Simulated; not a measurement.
Reactions of CH6BClOSi (`CB(Cl)O[SiH3]`).

Calculated with an electronic-structure code (gas phase, PBE0-D4/def2-TZVP geometries, no zero-point term in ΔE). CCSD(T)/CBS is the MP2 limit (def2-TZVPP, def2-QZVPP) plus CCSD(T) − MP2 in def2-TZVPP, frozen cores. This one scheme is used for every species. One conformer a species, not always the lowest.

**Question.** Order these by ΔE at CCSD(T)/CBS, lowest first. (Best estimate.)
A. `CB(Cl)O[SiH3]` + `CCO` → `CCOB(C)Cl` + `O[SiH3]`
B. `CB(Cl)O[SiH3]` + H₂S → `[SiH3]OB(S)Cl` + CH₄
C. `CB(Cl)O[SiH3]` → `C[SiH2]B(O)Cl`
D. `CB(Cl)O[SiH3]` + HCl → `[SiH3]OB(Cl)Cl` + CH₄

**Answer.** D (-16.9 kcal/mol), B (-12.7 kcal/mol), A (-1.6 kcal/mol), C (+29.0 kcal/mol).

Largest T1 diagnostic: 0.013, for `C[SiH2]B(O)Cl`.

Wall times of runs on species here: PBE0-D4/def2-TZVP vibrational analysis (8 runs), 1.5 s to 2.5 min each. They ran on 2 to 4 threads of Arm Neoverse V1 or Arm Neoverse V2 (where recorded). Some shared hosts; development build.
